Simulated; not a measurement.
def2 core potentials replace the inner electrons of Sn.

[(n-C4H9Sn)12O14(OH)6]2+ (charge 2, multiplicity 1)

All values below come from PBE-D3(BJ)/def2-SVP.

| Item | Value |
|---|---|
| HOMO | -10.13 eV |
| LUMO | -6.96 eV |
| HOMO–LUMO gap | 3.17 eV |
| vertical electron affinity (Delta-SCF) | 5.76 eV |
| total energy | -5967.9198 Ha |

```xyz
194

Sn     3.7550    -0.0854    -0.1524
Sn     2.0804     2.7058     0.3333
Sn    -1.1818     2.6848    -0.0977
Sn    -2.7960    -0.1716     0.1803
Sn    -1.1237    -2.9660    -0.3174
Sn     2.1410    -2.9399     0.1249
O      3.0414     1.1967     1.4163
O      0.3109     2.7358     1.4437
O     -1.9757     1.3423     1.3556
O     -1.9563    -1.7558     1.2378
O      0.3684    -3.0893     1.2258
O      3.0744    -1.4955     1.3165
Sn     2.4179    -0.2181     2.9337
Sn    -0.5580     1.4528     2.9596
Sn    -0.5249    -1.9506     2.8276
O      0.4653    -0.2078     2.1016
O      1.3241     1.3136     4.0614
O     -1.5155    -0.2934     3.8879
O      1.3575    -1.8506     3.9403
O      2.9299     1.5077    -1.2247
O      0.5803     2.8227    -1.1982
O     -2.1091     1.2330    -1.2921
O     -2.0874    -1.4454    -1.3889
O      0.6459    -2.9610    -1.4079
O      2.9663    -1.6128    -1.3400
Sn     1.4679     1.6950    -2.8117
Sn    -1.4679    -0.0492    -2.8977
Sn     1.5011    -1.7122    -2.9370
O      0.4981    -0.0477    -2.0714
O     -0.4028     1.5816    -3.9224
O     -0.4377    -1.6794    -3.9652
O      2.3320     0.0401    -3.9502
C      5.9121    -0.0584    -0.2124
C      6.5287    -0.2235     1.1799
C      8.0678    -0.2308     1.1658
C      8.7045     1.0856     0.7182
H      6.2017    -0.8770    -0.9031
H      6.1774     0.9047    -0.6925
H      6.1758     0.5965     1.8436
H      6.1635    -1.1678     1.6369
H      8.4149    -0.4795     2.1914
H      8.4211    -1.0639     0.5189
H      9.8089     1.0373     0.7861
H      8.4578     1.3375    -0.3338
H      8.3701     1.9321     1.3541
C      3.0066     4.6514     0.4260
C      1.9564     5.7667     0.4522
C      2.5712     7.1763     0.3901
C      3.2611     7.5056    -0.9346
H      3.6664     4.6637     1.3173
H      3.6527     4.6889    -0.4748
H      1.2549     5.6416    -0.4032
H      1.3392     5.6694     1.3705
H      1.7603     7.9121     0.5761
H      3.2864     7.2990     1.2329
H      3.6483     8.5429    -0.9366
H      4.1250     6.8403    -1.1383
H      2.5590     7.4125    -1.7889
C     -2.4760     4.4112    -0.1566
C     -3.9417     3.9726    -0.0654
C     -4.9411     5.1369    -0.1727
C     -4.9553     5.8345    -1.5324
H     -2.1730     5.0643     0.6872
H     -2.2379     4.9392    -1.1012
H     -4.1612     3.2310    -0.8646
H     -4.1042     3.4424     0.8972
H     -5.9527     4.7335     0.0463
H     -4.7312     5.8741     0.6330
H     -5.7314     6.6234    -1.5687
H     -3.9877     6.3242    -1.7662
H     -5.1739     5.1164    -2.3506
C     -4.9469    -0.0593     0.2576
C     -5.5690     0.0567    -1.1384
C     -7.0679     0.4038    -1.1046
C     -7.3706     1.8204    -0.6112
H     -5.3019    -0.9498     0.8145
H     -5.1337     0.8360     0.8851
H     -5.0375     0.8358    -1.7285
H     -5.4203    -0.8993    -1.6851
H     -7.4729     0.2787    -2.1313
H     -7.6033    -0.3421    -0.4774
H     -8.4577     2.0295    -0.6362
H     -7.0351     1.9856     0.4339
H     -6.8716     2.5811    -1.2475
C     -2.3158    -4.7579    -0.4224
C     -3.8112    -4.4264    -0.3821
C     -4.7042    -5.6773    -0.3022
C     -4.5798    -6.4564     1.0082
H     -2.0208    -5.2949    -1.3465
H     -1.9832    -5.3618     0.4461
H     -4.0285    -3.7743     0.4938
H     -4.0789    -3.8323    -1.2813
H     -5.7580    -5.3550    -0.4408
H     -4.4782    -6.3424    -1.1644
H     -5.2733    -7.3195     1.0274
H     -3.5587    -6.8619     1.1636
H     -4.8214    -5.8171     1.8829
C      3.0968    -4.8744     0.1380
C      2.0653    -6.0000     0.0109
C      2.6955    -7.4045     0.0217
C      3.3807    -7.7840     1.3350
H      3.8157    -4.8610    -0.7072
H      3.6789    -4.9219     1.0798
H      1.3244    -5.9236     0.8374
H      1.4910    -5.8670    -0.9311
H      1.8921    -8.1380    -0.2026
H      3.4178    -7.4840    -0.8207
H      3.7611    -8.8236     1.3000
H      4.2494    -7.1323     1.5618
H      2.6770    -7.7177     2.1912
C      4.1956    -0.2450     4.1731
C      3.9027    -0.2685     5.6729
C      5.1744    -0.3337     6.5381
C      6.0937     0.8817     6.4075
H      4.7647    -1.1371     3.8395
H      4.7666     0.6513     3.8591
H      3.3114     0.6301     5.9554
H      3.2507    -1.1348     5.9140
H      4.8628    -0.4495     7.5979
H      5.7364    -1.2604     6.2866
H      6.9570     0.8058     7.0973
H      6.5070     0.9886     5.3831
H      5.5565     1.8221     6.6529
C     -1.5234     3.0026     4.1274
C     -3.0496     2.9012     4.1047
C     -3.7511     4.1105     4.7483
C     -3.5902     5.4150     3.9655
H     -1.1093     2.9413     5.1547
H     -1.1496     3.9391     3.6661
H     -3.3998     2.7927     3.0550
H     -3.3628     1.9685     4.6192
H     -4.8316     3.8726     4.8467
H     -3.3774     4.2438     5.7871
H     -4.1345     6.2476     4.4526
H     -2.5288     5.7288     3.8833
H     -3.9922     5.3160     2.9346
C     -1.4437    -3.5714     3.9368
C     -2.9693    -3.5809     3.8267
C     -3.6310    -4.7535     4.5723
C     -3.4472    -4.7284     6.0910
H     -0.9860    -4.4951     3.5244
H     -1.0874    -3.4537     4.9806
H     -3.3757    -2.6198     4.2134
H     -3.2608    -3.6174     2.7558
H     -4.7165    -4.7425     4.3320
H     -3.2425    -5.7113     4.1586
H     -3.9931    -5.5624     6.5742
H     -2.3820    -4.8254     6.3876
H     -3.8329    -3.7827     6.5279
H      1.7687     2.1048     4.4195
H     -1.4987    -0.3324     4.8637
H      1.8178    -2.6532     4.2502
C      2.3854     3.3373    -3.8902
C      1.5981     4.6453    -3.7998
C      2.3041     5.8348    -4.4752
C      2.4944     5.6909    -5.9853
H      3.3983     3.4327    -3.4468
H      2.4987     2.9736    -4.9309
H      0.5942     4.5130    -4.2638
H      1.4067     4.8903    -2.7340
H      1.7121     6.7508    -4.2619
H      3.2886     5.9934    -3.9818
H      2.9543     6.6004    -6.4188
H      3.1551     4.8388    -6.2454
H      1.5243     5.5325    -6.5013
C     -3.2269     0.0460    -4.1591
C     -2.9312    -0.1454    -5.6467
C     -4.1643     0.0604    -6.5457
C     -4.7110     1.4885    -6.5495
H     -3.9181    -0.7248    -3.7635
H     -3.6641     1.0400    -3.9353
H     -2.1286     0.5562    -5.9671
H     -2.5362    -1.1710    -5.8125
H     -3.8882    -0.2308    -7.5813
H     -4.9614    -0.6502    -6.2354
H     -5.5601     1.5897    -7.2533
H     -5.0814     1.8011    -5.5510
H     -3.9338     2.2168    -6.8632
C      2.4514    -3.2700    -4.1057
C      1.6068    -4.5417    -4.1993
C      2.3412    -5.7117    -4.8780
C      3.5202    -6.2610    -4.0726
H      2.6728    -2.8343    -5.1018
H      3.4163    -3.4318    -3.5840
H      1.2877    -4.8520    -3.1803
H      0.6682    -4.3190    -4.7493
H      1.6064    -6.5256    -5.0550
H      2.6865    -5.3946    -5.8864
H      3.9945    -7.1199    -4.5865
H      4.3139    -5.5012    -3.9160
H      3.1914    -6.6148    -3.0721
H     -0.8601     2.3841    -4.2360
H     -0.4032    -1.5800    -4.9370
H      3.2481     0.0627    -4.2855
```
Charge +2, spin multiplicity 1.
